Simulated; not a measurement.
The numbers below are computed, except where a source is named.
Ionisation ladder of nickel, from Ni22+ to Ni27+. Each ion is in the ground configuration listed by NIST, and IE = E(next ion) - E(this ion), with E = 0 for the bare nucleus. Level of theory: non-relativistic Kohn-Sham, PBE, spin-polarised, spherical densities, point nucleus; open shells are filled with parallel spins first (a radial shooting solver on a logarithmic mesh with Libxc functionals).

species  configuration  E (hartree)  IE, Delta-SCF (eV)  -e(HOMO) (eV)   HOMO  <r> HOMO (bohr)  IE, NIST (eV)       kind  error (eV)
Ni22+     [He] 2s2 2p2  -1087.65581              1998.1         1942.5  2p up            0.198           2008  semi-emp.       -10.0
Ni23+     [He] 2s2 2p1  -1014.22582              2108.7         2053.7  2p up            0.195           2131  semi-emp.       -21.8
Ni24+         [He] 2s2   -936.73152              2264.8         2223.1     2s            0.226           2296  semi-emp.       -30.8
Ni25+         [He] 2s1   -853.50029              2372.7         2330.5  2s up            0.224         2399.3     theory       -26.6
Ni26+             [He]   -766.30632             10190.2        10019.8     1s           0.0544        10288.9     theory       -98.7
Ni27+              1s1   -391.82317             10662.1        10488.2  1s up           0.0536        10775.4     theory      -113.3

Reference values: NIST Atomic Spectra Database (exp. = measured, semi-emp. = semi-empirical, theory = theoretical value adopted there). Errors are taken from the NIST values before rounding. The ionisation energy per charge of the ion left behind rises most, in proportion, at Ni26+ ([He]), from 91.256 to 377.42 eV. Against the entries that are not theoretical the mean signed error is -1.0 % and the largest -1.3 %. Relativity is left out here; it binds the outer s electron of Ni27+ more strongly by about 120 eV or 1.1 % (one-electron estimate). Open shells are spherical and high-spin; term and fine-structure splittings are not resolved.

Run times: 6 timed runs behind this took 0.02 to 0.06 s of wall time each (median 0.06 s), on one thread (processor not recorded).
